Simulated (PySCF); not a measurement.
# Pu⁷⁷⁺: ionisation energy

Pu⁷⁷⁺ [Ne] 3s2 3p5 (2P) → Pu⁷⁸⁺ [Ne] 3s2 3p4 (3P), as a difference of total energies. Computed with PySCF 2.14 in an uncontracted even-tempered set (16 s from 27 bohr⁻², ratio 2.5; 13 p from 35 bohr⁻², ratio 2.5; 4 d from 140 bohr⁻², ratio 2.7; 4 f from 210 bohr⁻², ratio 2.7), with scalar relativity by spin-free X2C-1e. Correlated levels: outer shells: 1s2 frozen; virtual orbitals above 40 to 60 times the deepest correlated orbital energy dropped. The calculations carry no spin-orbit coupling.

| method | ionisation energy (eV) |
| --- | --- |
| UHF | 10726.5 |
| MP2 (outer shells) | 10727.8 |
| SCS-MP2 (outer shells) | 10727.7 |
| CCSD (outer shells) | 10727.8 |
| CCSD(T) (outer shells) | 10727.8 |

Spin-orbit coupling is strong in these open shells (close to jj coupling). The scalar numbers leave it out and a first-order estimate fails, so it can dominate the gap to the real levels.

Breit and QED terms and the two-electron picture change are absent.

For comparison: 10390 ± 120 eV (theoretical estimate listed by NIST; NIST Atomic Spectra Database, ionization energies).
